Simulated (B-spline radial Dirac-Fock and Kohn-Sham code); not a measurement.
Compton profile of Lr⁶⁶⁺

System: the Lr⁶⁶⁺ ion, [Kr] 4d1.

The run's input, task.json:

```json
{"items": [{
  "Z": 103,
  "q": 66,
  "cfg": [[1, 0, 2], [2, 0, 2], [2, 1, 6], [3, 0, 2], [3, 1, 6], [3, 2, 10], [4, 0, 2], [4, 1, 6], [4, 2, 1]],
  "A": 266,
  "rrms": 5.9465,
  "do": ["scatter"],
  "s": [0.0, 0.05, 0.1, 0.15, 0.2, 0.25, 0.3, 0.35, 0.4, 0.45, 0.5, 0.6, 0.7, 0.8, 0.9, 1.0, 1.1, 1.2, 1.4, 1.6, 1.8, 2.0, 2.5, 3.0, 3.5, 4.0, 5.0, 6.0],
  "pz": [0, 0.1, 0.2, 0.3, 0.4, 0.5, 0.6, 0.8, 1.0, 1.2, 1.4, 1.6, 1.8, 2.0, 2.5, 3.0, 4.0, 5.0, 7.0, 10.0, 15.0, 20.0, 30.0, 40.0, 60.0, 100.0],
  "hv_scatter": [1000, 2000, 10000, 17479.3, 20000, 30000, 200000, 1000000]
}]}
```

Run with: `python xray_run.py task.json out`

The computed values come from a B-spline atomic structure program: the impulse approximation on Dirac-Fock densities. pz is in atomic units of momentum; subshell profiles are per electron, for a selection of subshells; open shells are spread over both j values by their weights.

| pz | J total | J 2p1/2 | J 2p3/2 | J 4d3/2 | J 4d5/2 |
| --- | --- | --- | --- | --- | --- |
| 0 | 1.159 | 0.0105 | 0.0133 | 0.0412 | 0.0422 |
| 0.6 | 1.156 | 0.0105 | 0.0133 | 0.0412 | 0.0422 |
| 0.8 | 1.154 | 0.0105 | 0.0133 | 0.0412 | 0.0422 |
| 1 | 1.151 | 0.0105 | 0.0133 | 0.0412 | 0.0422 |
| 1.2 | 1.148 | 0.0105 | 0.0133 | 0.0412 | 0.0422 |
| 1.4 | 1.143 | 0.0105 | 0.0133 | 0.0412 | 0.0422 |
| 1.6 | 1.139 | 0.0105 | 0.0133 | 0.0412 | 0.0422 |
| 1.8 | 1.133 | 0.0105 | 0.0133 | 0.0412 | 0.0422 |
| 2 | 1.127 | 0.0105 | 0.0133 | 0.0412 | 0.0422 |
| 2.5 | 1.109 | 0.0105 | 0.0133 | 0.0412 | 0.0422 |
| 3 | 1.087 | 0.0105 | 0.0133 | 0.0412 | 0.0422 |
| 4 | 1.031 | 0.0105 | 0.0133 | 0.0409 | 0.0418 |
| 5 | 0.9625 | 0.0105 | 0.0133 | 0.0401 | 0.0409 |
| 7 | 0.8092 | 0.0105 | 0.0133 | 0.0359 | 0.0362 |
| 10 | 0.6156 | 0.0104 | 0.0131 | 0.0232 | 0.0225 |
| 15 | 0.4314 | 0.0102 | 0.0125 | 0.00585 | 0.00539 |
| 20 | 0.2966 | 0.00963 | 0.0114 | 0.00267 | 0.00283 |
| 30 | 0.1361 | 0.00780 | 0.00802 | 0.00197 | 0.00193 |
| 40 | 0.07139 | 0.00562 | 0.00484 | 0.000761 | 0.000668 |
| 60 | 0.02538 | 0.00244 | 0.00145 | 8.75e-05 | 6.47e-05 |
| 100 | 0.006506 | 0.000460 | 0.000143 | 2.70e-06 | 1.46e-06 |

J(0) = 1.159. The 4p3/2 subshell gives the largest part, 20 %.

Mean momentum ⟨p⟩ by subshell (a.u.): 1s1/2 142, 2s1/2 50.1, 2p1/2 64.2, 2p3/2 47.4, 3s1/2 24.6, 3p1/2 29.2, 3p3/2 24.3, 3d3/2 28.9, 3d5/2 27.6, 4s1/2 14.9, 4p1/2 16.7, 4p3/2 14.9, 4d3/2 16.9, 4d5/2 16.4.
